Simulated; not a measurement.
Born–Oppenheimer molecular dynamics of F₂GeH₂O (6 atoms, charge 0, multiplicity 1). It starts at the highest image of a converged band. Of that band: Neighbouring images differ by up to 3.3 eV, so the band resolves the path poorly. A vibrational analysis at the climbing image gives one clearly imaginary mode, 1951i cm⁻¹: a first-order saddle point.

Level of theory: RHF/def2-SVP.

```
ensemble                      : NVE (velocity Verlet)
time step                     : 0.5 fs
steps asked                   : 200
starting velocities drawn for : 300 K
seed                          : 5300
```

Frames 1 fs apart, positions in Å, forces in eV/Å.

Velocities at 30 fs (Å/ps):

```
Ge -9.66 1.41 2.75
H 64.23 55.51 -24.58
O 29.61 -11.23 1.46
H 12.90 21.72 -19.70
F 3.07 -3.06 -5.37
F 4.85 3.02 -4.01
```

```xyz
6
Properties=species:S:1:pos:R:3:forces:R:3 time_fs=30 energy_less_start_eV=-1.620 T=3437
Ge -0.329 0.087 0.408 -1.16 -0.23 -1.70
H 3.157 0.428 0.839 -4.91 -3.33 0.56
O 2.268 -0.271 0.673 6.08 4.45 -0.65
H 2.588 -0.294 -0.231 -1.11 -1.17 -0.29
F -0.571 1.254 -0.934 0.54 -0.67 1.05
F -0.640 -1.297 -0.696 0.56 0.94 1.02
6
Properties=species:S:1:pos:R:3:forces:R:3 time_fs=31 energy_less_start_eV=-1.393 T=3002
Ge -0.339 0.088 0.411 -1.05 -0.25 -1.82
H 3.197 0.467 0.817 -5.08 -3.77 0.58
O 2.300 -0.281 0.674 6.32 4.91 -1.32
H 2.595 -0.278 -0.251 -1.24 -1.17 0.39
F -0.567 1.250 -0.939 0.52 -0.66 1.11
F -0.635 -1.293 -0.700 0.53 0.94 1.06
6
Properties=species:S:1:pos:R:3:forces:R:3 time_fs=32 energy_less_start_eV=-1.588 T=3377
Ge -0.349 0.090 0.413 -0.97 -0.25 -1.92
H 3.189 0.470 0.801 -4.70 -3.77 0.68
O 2.335 -0.288 0.674 5.88 4.93 -1.75
H 2.591 -0.273 -0.268 -1.21 -1.17 0.73
F -0.564 1.247 -0.944 0.49 -0.65 1.16
F -0.630 -1.290 -0.703 0.50 0.92 1.10
6
Properties=species:S:1:pos:R:3:forces:R:3 time_fs=33 energy_less_start_eV=-2.115 T=4382
Ge -0.359 0.091 0.415 -0.90 -0.26 -1.99
H 3.137 0.437 0.791 -3.36 -2.86 0.91
O 2.374 -0.291 0.674 4.33 4.01 -1.89
H 2.575 -0.279 -0.278 -1.03 -1.16 0.66
F -0.560 1.243 -0.948 0.47 -0.63 1.19
F -0.625 -1.286 -0.706 0.47 0.89 1.12
6
Properties=species:S:1:pos:R:3:forces:R:3 time_fs=34 energy_less_start_eV=-2.478 T=5048
Ge -0.369 0.092 0.417 -0.84 -0.25 -2.03
H 3.054 0.379 0.790 0.57 0.86 1.52
O 2.415 -0.293 0.672 0.10 0.20 -2.17
H 2.550 -0.296 -0.282 -0.72 -1.06 0.34
F -0.556 1.239 -0.951 0.45 -0.60 1.21
F -0.619 -1.281 -0.708 0.45 0.85 1.13
6
Properties=species:S:1:pos:R:3:forces:R:3 time_fs=35 energy_less_start_eV=-1.981 T=4137
Ge -0.379 0.093 0.419 -0.78 -0.23 -2.05
H 2.978 0.332 0.804 7.06 8.60 2.87
O 2.456 -0.295 0.669 -6.83 -7.83 -3.28
H 2.517 -0.324 -0.282 -0.28 -0.77 0.10
F -0.552 1.234 -0.954 0.42 -0.56 1.23
F -0.613 -1.276 -0.709 0.42 0.79 1.12
6
Properties=species:S:1:pos:R:3:forces:R:3 time_fs=36 energy_less_start_eV=-2.104 T=4363
Ge -0.389 0.095 0.420 -0.71 -0.21 -2.03
H 2.965 0.361 0.845 5.89 8.24 2.45
O 2.494 -0.301 0.664 -6.18 -8.00 -2.74
H 2.482 -0.358 -0.282 0.22 -0.24 0.00
F -0.548 1.230 -0.956 0.39 -0.51 1.22
F -0.607 -1.270 -0.710 0.39 0.71 1.10
6
Properties=species:S:1:pos:R:3:forces:R:3 time_fs=37 energy_less_start_eV=-2.587 T=5259
Ge -0.400 0.096 0.421 -0.61 -0.19 -1.98
H 3.005 0.465 0.907 0.08 0.06 -0.51
O 2.527 -0.312 0.657 -0.78 -0.37 0.33
H 2.449 -0.395 -0.281 0.60 0.32 -0.10
F -0.543 1.224 -0.957 0.36 -0.44 1.19
F -0.600 -1.264 -0.710 0.36 0.62 1.07
6
Properties=species:S:1:pos:R:3:forces:R:3 time_fs=38 energy_less_start_eV=-2.159 T=4468
Ge -0.410 0.097 0.422 -0.52 -0.16 -1.90
H 3.049 0.572 0.965 -2.25 -4.09 -2.35
O 2.561 -0.323 0.651 1.32 3.34 2.13
H 2.422 -0.429 -0.281 0.80 0.76 -0.06
F -0.538 1.219 -0.958 0.33 -0.36 1.15
F -0.594 -1.258 -0.710 0.32 0.51 1.02
6
Properties=species:S:1:pos:R:3:forces:R:3 time_fs=39 energy_less_start_eV=-1.644 T=3487
Ge -0.421 0.098 0.423 -0.44 -0.13 -1.80
H 3.072 0.642 1.002 -2.70 -5.33 -3.04
O 2.595 -0.332 0.646 1.65 4.28 2.57
H 2.402 -0.455 -0.282 0.91 1.06 0.21
F -0.533 1.214 -0.958 0.29 -0.28 1.10
F -0.587 -1.252 -0.710 0.29 0.39 0.96
6
Properties=species:S:1:pos:R:3:forces:R:3 time_fs=40 energy_less_start_eV=-1.522 T=3253
Ge -0.431 0.100 0.423 -0.38 -0.09 -1.68
H 3.069 0.661 1.010 -2.58 -5.51 -3.20
O 2.630 -0.338 0.642 1.46 4.28 2.42
H 2.391 -0.472 -0.281 0.98 1.24 0.53
F -0.528 1.208 -0.958 0.26 -0.18 1.04
F -0.580 -1.245 -0.708 0.26 0.26 0.89
6
Properties=species:S:1:pos:R:3:forces:R:3 time_fs=41 energy_less_start_eV=-1.856 T=3891
Ge -0.442 0.101 0.423 -0.34 -0.05 -1.53
H 3.042 0.628 0.987 -2.08 -4.84 -2.92
O 2.666 -0.342 0.640 1.00 3.60 1.99
H 2.389 -0.477 -0.275 0.96 1.26 0.69
F -0.523 1.202 -0.957 0.24 -0.07 0.96
F -0.573 -1.238 -0.707 0.23 0.11 0.81
```

Of the whole run (100 fs, mean temperature of the second half 3951 K): The conserved energy stayed within 4.9 meV per atom of its start (net change 0.62 meV per atom), so there is no drift, though single steps change it by up to 30 meV in the whole system, a sign of fast motions only just resolved. The kinetic energy rose, since the run started high on the potential surface and went downhill. It ends in pieces (F2Ge + H2O), so much of that is their flight and rotation, not heat. A run of 0.1 ps of so small a system gives no equilibrium averages. The orbitals stay closed-shell, which can raise the energy where a bond breaks towards radicals; this wasn't checked here.

Time of the run: 4.7 min on 1 thread of Arm Neoverse V1, on a shared host, peak memory 0.18 GiB.
